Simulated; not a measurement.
Ideal-gas functions of C₂H₅FSe, SMILES `FCC[SeH]` at 600 K and 1 bar, from a frequency run at PBE0-D4/def2-TZVP.

Molar mass 127.02 g/mol, point group C1 (symmetry number 1), electronic degeneracy 1, moments of inertia 18.975, 323.089, 332.108 u Å². Harmonic wavenumbers (cm⁻¹, unscaled): 126, 183, 208, 336, 665, 726, 815, 1030, 1056, 1091, 1217, 1229, 1304, 1402, 1470, 1504, 2438, 3061, 3098, 3114, 3162.

Use S(trans) = R[1.5 ln M + 2.5 ln T − 1.1517]; rotational temperatures θ = 24.2544 K / I; S(rot) = R[ln(√π/σ · √(T³/θAθBθC)) + 1.5]; for each mode x = 1.438777 ν̃/T, S = R[x/(eˣ − 1) − ln(1 − e⁻ˣ)] and H = RT x/(eˣ − 1); 1 cm⁻¹ = 0.0119627 kJ/mol; R = 8.31446 J/(mol·K).

Q: By hand: the entropy, in J/(mol·K).

A: Translation 183.8. Rotation: θ = 1.2782, 0.0751, 0.073 K, giving 117.6. Vibration, mode by mode: 18.30, 15.23, 14.18, 10.33, 5.26, 4.68, 3.95, 2.63, 2.51, 2.35, 1.85, 1.81, 1.57, 1.30, 1.14, 1.07, 0.16, 0.05, 0.04, 0.04, 0.04, in all 88.5. Electronic 0.0. Sum 389.9 J/(mol·K).

Q: By hand: H − E and G − E in kJ/mol, counted from the electronic energy.

A: Zero-point energy ½ × 29235 × 0.0119627 = 174.9; thermal vibration 28.3; translation, rotation and pV give 4 RT = 20.0. H − E = 223.2 kJ/mol, and G − E = 223.2 − 600 × 389.9/1000 = -10.7 kJ/mol.

Vibration gives 23 % of the entropy, 18.3 J/(mol·K) of it from the mode under 150 cm⁻¹: soft modes count most, and the harmonic formula is weakest for them. The sum counts one conformer and one mirror image; others add a mixing term.

Wall-clock times of runs on this molecule (9 atoms): PBE0-D4/def2-TZVP relaxation, 19 s; PBE0-D4/def2-TZVP vibrational analysis, 99 s. They ran on 4 threads (processor not recorded). The program was a development build.
